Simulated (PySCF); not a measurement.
**First hyperpolarisability: `ClC1=C=CCCCCC1`, C8H11Cl**

Geometry (Å), atoms numbered from 1 in this order:
```xyz
20

Cl    1.242    2.340    1.980
C     0.954    1.957    0.300
C    -0.183    2.246   -0.282
C    -1.319    2.040   -0.904
C    -1.988    0.694   -0.765
C    -1.123   -0.369   -0.090
C     0.165   -0.768   -0.849
C     1.515   -0.410   -0.209
C     1.957    1.052   -0.358
H    -1.780    2.795   -1.552
H    -2.941    0.807   -0.218
H    -2.272    0.357   -1.780
H    -1.751   -1.263    0.044
H    -0.868   -0.031    0.929
H     0.158   -1.861   -0.981
H     0.134   -0.354   -1.873
H     2.296   -1.045   -0.659
H     1.493   -0.668    0.864
H     2.954    1.200    0.083
H     2.023    1.312   -1.426
```

Computed with PySCF 2.14.0, quadratic response CAM-B3LYP/aug-cc-pVDZ first hyperpolarisability, Taylor convention, gas phase. Geometry: PBE0-D3(BJ)/def2-SVP.

Problem. Give β for the processes computed.

Solution. In au, Taylor convention; the vector part is βᵢ = ⅓ Σⱼ (βᵢⱼⱼ + βⱼᵢⱼ + βⱼⱼᵢ); β∥ is 3/5 of the vector part along the dipole, the dipole points from − to +:
| process | λ (nm) | β vector norm | β∥ | β HRS | depolarisation ratio |
| --- | --- | --- | --- | --- | --- |
| static β(0;0,0) | ∞ | 107.0 | -2.2 | 44.1 | 5.08 |
| second harmonic β(−2ω;ω,ω) | 1907 | 112.5 | -2.7 | 46.4 | 5.09 |
| Pockels β(−ω;ω,0) | 1907 | 108.8 | -2.4 | – | – |
| second harmonic β(−2ω;ω,ω) | 1064 | 126.8 | -4.1 | 52.2 | 5.10 |
| Pockels β(−ω;ω,0) | 1064 | 113.0 | -2.7 | – | – |

Problem. Which lowest excitations, dipole and polarisabilities go with it?

Solution. S1 4.92 eV (f = 0.002); S2 5.64 eV (f = 0.004); S3 6.12 eV (f = 0.116); dipole 2.45 D; isotropic α 109.1 au static, 109.5 au at 1907 nm, 110.2 au at 1064 nm, 110.5 au at 953.5 nm, 113.7 au at 532 nm.

Run time: the PySCF run behind this (20 atoms in its input) took 96 s (wall time) on one thread of Arm Neoverse V2, with a peak memory of 1.4 GiB. The host was shared with other jobs.
